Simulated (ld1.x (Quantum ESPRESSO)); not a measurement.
**What the settings do to the PAW potential of francium (Fr)**

Base potential:

| Item | Value |
| --- | --- |
| Element | Fr |
| Generator | ld1.x (Quantum ESPRESSO) 7.5 |
| Type | PAW |
| Functional | PBEsol |
| Relativity | fully relativistic |
| Frozen core | [Xe] 4f14 5d10 |
| Valence charge | 9 |
| Reference configuration | 6s2 6p6 6d0 7s0 7p0 (charge +1) |
| Partial waves | 6s (bound): rcut 2.60, rcutus 3.25 bohr; 7s (bound, empty): rcut 2.60, rcutus 3.25 bohr; 6p (bound): rcut 3.30, rcutus 3.90 bohr; 7p (bound, empty): rcut 3.30, rcutus 3.90 bohr; 6d (bound, empty): rcut 3.60, rcutus 4.30 bohr; 6d channel at 3.8 Ry: rcut 3.60, rcutus 4.30 bohr |
| Local potential | all-electron potential smoothed inside 2.70 bohr (lloc = -2) |
| Core correction | Bessel-smoothed model core inside 3.25 bohr |
| Augmentation charge | BESSEL, radius 2.55 bohr |

Open shells are filled in proportion to 2j + 1 (rel_dist='average').

Cutoffs, loose and tight: the cutoffs (Ry, on a coarse ladder) from which the occupation-weighted sum of valence levels, in a spherical-Bessel basis at the reference potential, stays within 10 and 1 mRy of its value at 400 Ry. They do not see the model core or the augmentation charge, which bear on the density cutoff. Test errors are all-electron minus pseudo excitation energies from the reference, over the configurations 6s2 6p6 6d0 7s1 7p0; 6s2 6p6 6d0 7s0.5 7p0; 6s2 6p6 6d0 7s0 7p1; 6s2 6p6 6d1 7s0 7p0; 6s1 6p6 6d0 7s1 7p0; 6s2 6p6 6d0.5 7s0.5 7p0; 6s2 6p5 6d0 7s1 7p0. A dash means not determined; rows that change the core or the reference have their own tests. The largest error is taken over the tests solved by every variant that gives reliable tests at all: 6s2 6p6 6d0 7s0.5 7p0; 6s2 6p6 6d0 7s1 7p0; 6s2 6p6 6d1 7s0 7p0.

Cutoffs are not given where the Bessel-basis levels miss the radial ones by over 6 mRy, ghosts where they miss by over 20 mRy; a channel whose overlap is not positive is not tested.

```tsv
change	outcome	bound ghosts	largest test error (meV)
base	generated	not determined	+10
core correction a·sin(br)/r model core, default radius (ld1.x builds one for every PAW set, though the input has nlcc=.false.)	generated	not determined	+10
core correction Bessel-smoothed model core inside 2.52 bohr	generated	not determined	+13
core correction Bessel-smoothed model core inside 2.80 bohr	generated	not determined	+11
core correction Bessel-smoothed model core inside 3.46 bohr	generated	not determined	+10
core correction Bessel-smoothed model core inside 3.84 bohr	generated	not determined	+10
```

(1) What comes out with this change to the base: core correction Bessel-smoothed model core inside 2.06 bohr?

(2) What comes out with this change to the base: core correction Bessel-smoothed model core inside 1.50 bohr?

Results:

(1) outcome: generated; bound ghosts: not determined; largest test error (meV): +16.

(2) outcome: generated; bound ghosts: not determined; largest test error (meV): +19.

Cost: 8 timed runs behind this needed 3.4 to 6.2 s of wall time each (median 5.4 s), on one thread (processor not recorded).
